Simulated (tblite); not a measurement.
C3H8SSi.
Numbering: `[CH2:1]=[C:2]([CH3:3])[S:4][SiH3:5]` (hydrogens: H6, H7 on C1; H8, H9, H10 on C3; H11, H12, H13 on Si5)

Computed with GFN2-xTB (tblite), gas phase: Langevin dynamics at 600 K from the optimised GFN2-xTB geometry, time step 0.5 fs, friction 0.01 fs⁻¹, 2000 steps. The instantaneous temperature is 2·E(kin)/(3Nk) with all 3N coordinates.

```tsv
t (fs)	T (K)	E(pot) above start (eV)	C1=C2 (Å)	C2–C3 (Å)	C2–S4 (Å)	S4–Si5 (Å)	C1–H6 (Å)	C1–C2–S4–Si5 (°)
0	500	0.000	1.324	1.495	1.777	2.147	1.077	10
25	277	0.482	1.377	1.506	1.739	2.131	1.049	8
50	341	0.802	1.345	1.496	1.860	2.191	1.062	4
75	496	0.605	1.286	1.517	1.713	2.143	1.138	8
100	544	0.852	1.282	1.555	1.839	2.131	1.078	9
125	568	0.837	1.343	1.522	1.708	2.220	1.016	-3
150	478	1.019	1.330	1.486	1.856	2.193	1.132	-10
175	450	1.066	1.274	1.488	1.808	2.150	1.120	-14
200	639	0.771	1.301	1.490	1.822	2.148	1.032	-15
225	547	0.963	1.393	1.497	1.724	2.156	1.121	-23
250	652	1.308	1.295	1.515	1.870	2.102	1.098	-15
275	397	1.472	1.242	1.570	1.740	2.220	1.036	-14
300	622	0.954	1.375	1.529	1.857	2.102	1.109	-21
325	577	0.998	1.355	1.427	1.688	2.194	1.062	-19
350	538	1.015	1.339	1.531	1.892	2.163	1.028	-15
375	850	0.989	1.291	1.484	1.651	2.082	1.164	-25
400	674	1.170	1.349	1.486	1.894	2.175	1.153	-38
425	569	1.519	1.349	1.499	1.644	2.129	1.023	-32
450	809	0.805	1.328	1.513	1.895	2.204	1.087	-44
475	724	0.835	1.295	1.495	1.721	2.241	1.197	-49
500	716	0.862	1.334	1.543	1.852	2.081	1.166	-48
525	472	0.886	1.301	1.502	1.755	2.174	1.012	-62
550	592	1.061	1.327	1.468	1.846	2.102	1.117	-63
575	713	1.165	1.313	1.496	1.722	2.223	1.129	-71
600	567	1.372	1.342	1.746	1.847	2.169	1.057	-90
625	651	1.152	1.279	1.593	1.726	2.173	1.044	-91
650	732	1.002	1.312	1.446	1.921	2.183	1.081	-100
675	585	1.115	1.370	1.509	1.685	2.164	1.096	-112
700	540	0.934	1.312	1.579	1.864	2.153	1.088	-115
725	555	1.061	1.274	1.504	1.837	2.242	1.071	-121
750	416	1.427	1.347	1.494	1.801	2.063	1.058	-129
775	549	1.214	1.344	1.609	1.735	2.189	1.172	-110
800	918	0.998	1.280	1.520	1.889	2.193	1.094	-105
825	807	1.339	1.324	1.474	1.802	2.090	0.972	-103
850	926	0.798	1.345	1.535	1.869	2.139	1.087	-100
875	782	0.988	1.322	1.486	1.753	2.170	1.140	-85
900	618	1.087	1.333	1.486	1.818	2.218	1.057	-86
925	698	0.950	1.330	1.495	1.789	2.094	1.059	-82
950	634	1.033	1.322	1.468	1.807	2.211	1.173	-76
975	680	0.858	1.314	1.492	1.842	2.163	1.105	-78
1000	527	0.864	1.352	1.484	1.765	2.099	1.007	-84
```

Question: From 500 fs on, how do temperature and potential energy compare with equipartition?

Answer: The mean temperature of these 21 frames is 651 K against the target 600 K, and the mean potential energy 1.06 eV against 33 × kT/2 = 0.85 eV for 33 classical harmonic modes. For 13 atoms in a canonical ensemble the temperature itself scatters by T·√(2/(3N)) = 136 K; here its standard deviation is 130 K. The whole run lasts only 10 friction times of 100 fs, so these averages carry a wide statistical error.

Question: What are the kinetic and total energies of the listed frame with the highest potential energy?

Answer: The one at 425 fs, 1.519 eV above the start. Its kinetic energy is 3NkT/2 = 0.956 eV at 569 K, so the sum is 2.48 eV; over the listed frames the sum runs from 0.84 to 2.70 eV, since the thermostat adds and removes energy.

Question: How much do the listed bonds fluctuate from 500 fs on?

Answer: 
```tsv
bond	at the start (Å)	mean (Å)	standard deviation (Å)
C1=C2	1.324	1.323	0.024
C2–C3	1.495	1.520	0.065
C2–S4	1.777	1.806	0.060
S4–Si5	2.147	2.157	0.050
C1–H6	1.077	1.085	0.052
```

The motion is classical and holds no zero-point motion.

The cost below is that of the whole dynamics run. Cost: about 30 s of CPU time on one thread; the machine was shared, so the figure is rough.
